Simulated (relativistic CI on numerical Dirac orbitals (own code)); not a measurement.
**Slater and spin-orbit integrals, Rf⁷⁶⁺**

Method of calculation: Dirac-Coulomb-Breit CI, orbitals from a KLI potential per configuration, model QED (radiative potential, 1s self-energy scaled to tabulated hydrogen-like ionisation energies), unscaled Slater integrals (own radial code, finite nucleus).

Slater integrals F^k, G^k are unscaled and averaged over j, outside the closed core [Ne] 3s2; ζ comes from projecting the Hamiltonian with its Breit term on Σ l·s of the shell.

- 3p6 3d9 4s: ζ(3d) = 1.0825e+06, G^2(3d,4s) = 106810 cm⁻¹; <r>(3d) = 0.1141, <r^2>(3d) = 0.01512, <r>(4s) = 0.2337, <r^2>(4s) = 0.0618 (bohr units).
- 3p6 3d9 4p: ζ(3d) = 1.0827e+06, F^2(3d,4p) = 307980, G^1(3d,4p) = 98786, G^3(3d,4p) = 100900, ζ(4p) = 3.4789e+06 cm⁻¹; <r>(3d) = 0.1141, <r^2>(3d) = 0.01511, <r>(4p) = 0.2456, <r^2>(4p) = 0.06886 (bohr units).
- 3p6 3d9 4d: ζ(3d) = 1.0825e+06, F^2(3d,4d) = 325980, F^4(3d,4d) = 168640, G^0(3d,4d) = 100480, G^2(3d,4d) = 131440, G^4(3d,4d) = 104830, ζ(4d) = 401510 cm⁻¹; <r>(3d) = 0.1141, <r^2>(3d) = 0.01512, <r>(4d) = 0.2438, <r^2>(4d) = 0.06824 (bohr units).

Averages of the first 10 configurations, taken without configuration mixing, which lowers the lowest level and can move excited configurations by several eV; other configurations of the list can lie among them:

```csv
Configuration,Parity,States,Average energy above the lowest level (eV)
3p6 3d10,even,1,0.6
3p6 3d9 4s,even,20,3609.0
3p6 3d9 4p,odd,60,4221.6
3p6 3d9 4d,even,100,4761.5
3p5 3d10 4s,odd,12,5026.0
3p6 3d9 4f,odd,140,5087.2
3p6 3d8 4s2,even,45,7271.9
3p5 3d10 4p,even,36,5639.0
3p6 3d8 4s 4p,odd,540,7875.0
3p5 3d10 4d,odd,60,6177.7
```

The calculation behind this took 1.1 s on one thread (processor not recorded).
